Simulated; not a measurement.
All-electron atom: Pa in [Rn] 5f2 6d1 7s2. Method: scalar-relativistic Kohn-Sham, PW91, spin-unpolarised, spherical densities, point nucleus; computed with a radial shooting solver on a logarithmic mesh with Libxc functionals.

Normalised radial functions P(r) = r R(r), r in bohr:

r,5d,6p
0.001981,0.0001,0.0060
0.002728,0.0003,0.0099
0.003757,0.0008,0.0163
0.005173,0.0018,0.0265
0.007182,0.0043,0.0426
0.00989,0.0098,0.0655
0.01362,0.0217,0.0959
0.01876,0.0464,0.1300
0.02583,0.0942,0.1556
0.03557,0.1771,0.1493
0.04899,0.2984,0.0821
0.06746,0.4272,-0.0523
0.0929,0.4682,-0.1908
0.1279,0.2817,-0.1941
0.1762,-0.1705,0.0234
0.2426,-0.6158,0.2812
0.3341,-0.5585,0.2106
0.4601,0.1574,-0.2176
0.6337,0.9828,-0.4594
0.8727,1.2093,-0.0770
1.211,0.7974,0.5973
1.668,0.3138,0.8699
2.297,0.0698,0.6417
3.164,0.0078,0.2832
4.357,0.0004,0.0745
6,0.0000,0.0103
8.263,0.0000,0.0006
11.38,0.0000,0.0000

5d: eigenvalue -93.143 eV, 2 radial nodes at r = 0.158, 0.435 bohr, <r> = 0.907 bohr, 90 % of the charge inside 1.32 bohr. 6p: eigenvalue -22.436 eV, 4 radial nodes at r = 0.0604, 0.172, 0.397, 0.906 bohr, <r> = 1.86 bohr, 90 % of the charge inside 2.69 bohr.

The run behind this took 0.22 s (wall time) on one thread (processor not recorded).
